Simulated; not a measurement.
`[CH3][Al]([OH])[SiH2]F` + H₂ → `[CH3][AlH][OH]` + `F[SiH3]` at 500 K and 1 bar (hydrogenolysis of the Al–Si bond).

Calculated with an electronic-structure code (gas phase, PBE0-D4/def2-TZVP geometries, no zero-point term in ΔE). CCSD(T)/CBS adds triple-zeta CCSD(T) − MP2 to the extrapolated MP2 energy (def2 sets, frozen cores). This one scheme is used for every species. Each species was taken in one conformer, which may not be the lowest.

```tsv
species	CCSD(T)/CBS energy (Eh)	H − E (kJ/mol)	S (J/(mol·K))
`[CH3][Al]([OH])[SiH2]F`	-747.84870	238.1	473.4
H₂	-1.17544	41.0	145.5
`[CH3][AlH][OH]`	-358.31021	183.4	355.6
`F[SiH3]`	-390.72345	94.1	267.5
```

H − E and S are ideal-gas, rigid-rotor, harmonic terms from PBE0-D4/def2-TZVP, for one conformer and one mirror image of each species. The MP2-based limit puts H₂ 0.8 mEh under its directly extrapolated value; such offsets cancel only in part. 1 Eh = 2625.50 kJ/mol, R = 8.31446 J/(mol·K).

By hand: ΔE, ΔH, ΔS and ΔG.

ΔE = (-358.31021) + (-390.72345) − (-747.84870) − (-1.17544) = -0.00952 Eh = -25.0 kJ/mol. Δ(H − E) = 183.4 + 94.1 − 238.1 − 41.0 = -1.6, so ΔH = -26.6 kJ/mol. ΔS = 355.6 + 267.5 − 473.4 − 145.5 = 4.2 J/(mol·K). ΔG = -26.6 − 500 × (4.2)/1000 = -28.7 kJ/mol.

By hand: the equilibrium constant, and the temperature at which ΔG would vanish if ΔH and ΔS stayed fixed.

log₁₀ K = −ΔG/(RT ln 10) = 3.0. ΔH and −TΔS have one sign here, so there is no such temperature. One of them is within its doubt of zero, so this could turn.

The number of gas molecules stays the same, so ΔS is small and ΔH decides. A doubt of 5 kJ/mol in ΔE shifts log₁₀ K by 0.5 here. Other conformers and mirror images would add mixing entropy, several J/(mol·K) or more a flexible species. Modes under 60 cm⁻¹, often nearly free rotors, make the harmonic entropy too high. These are equilibria of isolated gas molecules and say nothing of rates. Largest T1 diagnostic: 0.012 (customary marks: 0.02 for closed shells, 0.045 for open ones).

Wall times of runs on species here (2 to 11 atoms): PBE0-D4/def2-TZVP relaxation (4 runs), 0.15 to 91 s each; PBE0-D4/def2-TZVP vibrational analysis (4 runs), 0.15 to 98 s each. They ran on 2 to 4 threads of Arm Neoverse V1 (where recorded). Some hosts were shared, and the program was a development build.
